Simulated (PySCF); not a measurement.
Species: C6H11PSe.
Structure used (PBE0-D3(BJ)/def2-SVP), in Å, numbered top down from 1:
```xyz
19
C6H11PSe angstrom
C      0.364    2.179    0.037
C     -0.082    0.756    0.094
C      0.669   -0.322   -0.212
C      2.090   -0.393   -0.650
P     -0.299   -1.849   -0.014
Se     0.606   -3.510    0.882
C     -1.680   -0.990    0.838
C     -1.517    0.491    0.492
H      0.280    2.648    1.031
H      1.399    2.287   -0.311
H     -0.287    2.759   -0.639
H      2.611    0.567   -0.533
H      2.622   -1.159   -0.062
H      2.166   -0.697   -1.708
H     -0.808   -2.109   -1.324
H     -2.655   -1.418    0.570
H     -1.508   -1.177    1.909
H     -2.178    0.778   -0.347
H     -1.811    1.137    1.337
```

Level: PBE0/pcSseg-1 in PySCF, non-relativistic, on one gas-phase PBE0-D3(BJ)/def2-SVP geometry that isn't relaxed in the solvent. The solvent is an IEF-PCM continuum (van der Waals radii × 1.2). The model holds no explicit solvent molecules, cavitation or dispersion. Spin–orbit coupling is left out although an atom past zinc is present.

```csv
run,E − E(gas) (kcal/mol),HOMO (eV),HOMO–LUMO gap (eV),dipole (D)
gas,0.00,-5.94,5.43,5.46
P,-3.79,-6.13,5.75,6.54
Q,-8.44,-6.42,6.13,7.93
```

Task: The runs were made in benzene and methanol. Which run belongs to which solvent?

Result: P = benzene, Q = methanol. The dielectric constants are 2.271 (benzene), 32.61 (methanol), and the energy falls further as ε rises. In this model the ground state sees the solvent through ε alone.

Task: How constant is the ratio of the lowering to (ε − 1)/(2ε + 1)?

Result: 
| solvent | (ε − 1)/(2ε + 1) | E − E(gas) (kcal/mol) | ratio (kcal/mol) | polarisation term (kcal/mol) |
| --- | --- | --- | --- | --- |
| benzene | 0.229 | -3.79 | -16.5 | -4.28 |
| methanol | 0.477 | -8.44 | -17.7 | -11.02 |

The ratio changes by +7.1 % in size from benzene to methanol. The polarisation term is half the interaction of the solute with the induced surface charges.

Time: 74 s; peak memory 1.2 GiB. Hardware: one thread, Arm Neoverse N1 (aarch64), shared host. This is the whole shielding run at PBE0/pcSseg-1 in methanol, SCF included.
